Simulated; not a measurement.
Reactions of C₆H₁₃NO, SMILES `CCCCNC(C)=O`.

Program: an electronic-structure code. Geometries: PBE0-D4/def2-TZVP. ΔE: electronic, gas phase. CCSD(T)/CBS adds triple-zeta CCSD(T) − MP2 to the extrapolated MP2 energy (def2 sets, frozen cores). This one scheme is used for every species, atoms too. For atomizations the MP2-based limit and the directly extrapolated one differ by several kJ/mol either way, and by 10 to 25 for some Ge, Se and Sn compounds, so smaller differences from it don't rank the levels. Functionals use def2-TZVPP. B3LYP here is the variant with VWN-RPA as its local correlation; programs differ in this. No spin–orbit coupling; open shells (•) take unrestricted orbitals. Spin–orbit coupling would lower the free atoms: a little for C, O. def2 core potentials past Kr. For Sn outer-core shells are correlated without core-valence functions, so the limit isn't a true one: a few kJ/mol of doubt a bond, and 10 to 20 or more in all where bonds break to atoms. One conformer a species, not always the lowest. Close contacts that the SMILES don't draw, and that count in the energies: Sn···O 2.65 Å in `CC(=O)[O][SnH3]`.

| reaction | ωB97X-V (kcal/mol) | B3LYP-D4 (kcal/mol) | CCSD(T)/CBS(def2) (kcal/mol) |
| --- | --- | --- | --- |
| `CCCCNC(C)=O` + `CCCCC(=O)O` → `CCCCC(=O)OCCC` + `CNC(C)=O` | 8.7 | 7.9 | 10.0 |
| `CCCCNC(C)=O` + `CBO` → `CBOC(C)=O` + `CCCCN` | 12.8 | 13.5 | 13.2 |
| `CCCCNC(C)=O` → 6 C• + 13 H• + N• + O• | 2048.7 | 2047.7 | 2041.3 |
| `CCCCNC(C)=O` + `[OH][AlH2]` → `CCC[O][AlH2]` + `CNC(C)=O` | 12.0 | 10.9 | 14.0 |
| `CCCCNC(C)=O` → `CCCC(=O)N(C)C` | 8.7 | 8.5 | 9.2 |
| `CCCCNC(C)=O` + `CC(C)N` → `CCCCNC(C)C` + `CC(N)=O` | 4.2 | 4.1 | 5.1 |
| `CCCCNC(C)=O` + `[OH][SnH3]` → `CC(=O)[O][SnH3]` + `CCCCN` | -2.7 | -1.8 | -2.7 |
| `CCCCNC(C)=O` + `CCCCN` → `CCCCNCCCC` + `CC(N)=O` | 2.1 | 2.2 | 2.5 |
| `CCCCNC(C)=O` + H₂ → `CNC(C)=O` + `CCC` | -12.4 | -13.2 | -11.6 |

Largest T1 diagnostic: 0.016, for `CC(=O)[O][SnH3]`.

Wall times of runs on species here (2 to 28 atoms): PBE0-D4/def2-TZVPP single point (18 runs), 0.05 to 8 s each on 2 to 4 threads, plus one NVIDIA H100 GPU for 6 of the runs; PBE0-D4/def2-TZVP vibrational analysis (10 runs), 0.15 s to 4.1 min each on 2 to 4 threads. They ran on various AMD EPYC, Arm Neoverse and Intel Xeon processors (where recorded). Some hosts and some GPUs were shared with other jobs. The program was a development build.
